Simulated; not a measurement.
Reactions of C2H7BOSe (`B[Se]C(C)O`).

Gas-phase electronic energies from the program, PBE0-D4/def2-TZVP geometries. CCSD(T)/CBS adds triple-zeta CCSD(T) − MP2 to the extrapolated MP2 energy (def2 sets, frozen cores). This one scheme is used for every species. For Se outer-core shells are correlated without core-valence functions, which leaves a few kJ/mol of doubt a bond. Scalar relativity is left out up to krypton. Each species was taken in one conformer, which may not be the lowest.

Problem. Order these by ΔE at CCSD(T)/CBS, lowest first. (Estimate.)
A. `B[Se]C(C)O` + `NCS` → `BNCS` + `CC(O)[SeH]`
B. `B[Se]C(C)O` + `C=C(C)F` → `B[Se]C` + `C=C(F)C(C)O`
C. `B[Se]C(C)O` + `F[SiH2]O[SiH3]` → `B[Se][SiH2]F` + `CC(O)O[SiH3]`
D. `B[Se]C(C)O` + H₂ → `B[Se]CC` + H₂O
E. `B[Se]C(C)O` + `O[SiH2]S` → `BO[SiH2]S` + `CC(O)[SeH]`
F. `B[Se]C(C)O` + `C=CCCO` → `B[Se]C=C` + `CC(O)CCO`
G. `B[Se]C(C)O` + `[SiH3]S` → `BS[SiH3]` + `CC(O)[SeH]`
H. `B[Se]C(C)O` + `C[SiH3]` → `B[Se][SiH2]C` + `CCO`

Solution. D (-22.9 kcal/mol), H (-20.6 kcal/mol), A (-10.7 kcal/mol), E (-4.8 kcal/mol), F (-1.8 kcal/mol), B (+2.6 kcal/mol), G (+4.7 kcal/mol), C (+21.4 kcal/mol).

Largest T1 diagnostic: 0.014, for `BS[SiH3]`.

Wall-clock times of runs on species here: PBE0-D4/def2-TZVP vibrational analysis (14 runs), 0.15 s to 3.3 min each. They ran on 2 to 4 threads of various AMD EPYC, Arm Neoverse and Intel Xeon processors (where recorded). Some shared hosts; development build.
